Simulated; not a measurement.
One change: `CCOB(F)F` becomes `CC[O][Al]([F])[F]`.

PBE0-D4/def2-TZVP geometries, multiplicity 1. Each molecule was computed in one conformer, which needn't be the lowest.

| property | `CCOB(F)F` |
| --- | --- |
| ideal-gas entropy at 298 K and 1 bar (rigid rotor, harmonic PBE0-D4/def2-TZVP) / J/(mol·K) | 345 |
| LUMO energy (PBE/def2-TZVPP) / eV | 0.01 |
| HOMO energy (PBE/def2-TZVPP) / eV | -7.73 |
| HOMO–LUMO gap (PBE0/def2-TZVPP) / eV | 10.12 |
| LUMO energy (B3LYP/def2-TZVPP) / eV | 0.45 |
| LUMO energy (PBE0/def2-TZVPP) / eV | 0.81 |

What does the change do to each property? (Estimate.)

The program gave:
```tsv
property	`CC[O][Al]([F])[F]`	shift
ideal-gas entropy at 298 K and 1 bar (rigid rotor, harmonic PBE0-D4/def2-TZVP) / J/(mol·K)	379	34
LUMO energy (PBE/def2-TZVPP) / eV	-1.75	-1.76
HOMO energy (PBE/def2-TZVPP) / eV	-7.05	0.68
HOMO–LUMO gap (PBE0/def2-TZVPP) / eV	7.73	-2.39
LUMO energy (B3LYP/def2-TZVPP) / eV	-1.21	-1.66
LUMO energy (PBE0/def2-TZVPP) / eV	-0.86	-1.67
```

With PBE0 the HOMO rises by 0.72 eV and the LUMO falls by 1.67 eV, so the gap narrows by about 2.39 eV. PBE moves the HOMO by 0.68 eV and ωB97M-V by 0.71 eV. Modes under 60 cm⁻¹, often nearly free rotors, make the harmonic entropy too high.

B3LYP here is the variant with VWN-RPA as its local correlation; programs differ in this.

Positive LUMOs are unbound, so they and the gaps depend on the basis.

Wall-clock times of runs on species here (11 atoms): PBE0-D4/def2-TZVPP single point (2 runs), 2.5 to 4.5 s each; B97M-V/def2-TZVPP single point (2 runs), 8.5 to 15 s each; PBE0-D4/def2-TZVP relaxation (2 runs), 42 to 57 s each; PBE0-D4/def2-TZVP vibrational analysis (2 runs), 2.4 to 4.2 min each. They ran on 4 threads of Arm Neoverse N1 or Arm Neoverse V2. The hosts were shared, so the times are rough. The program was a development build.
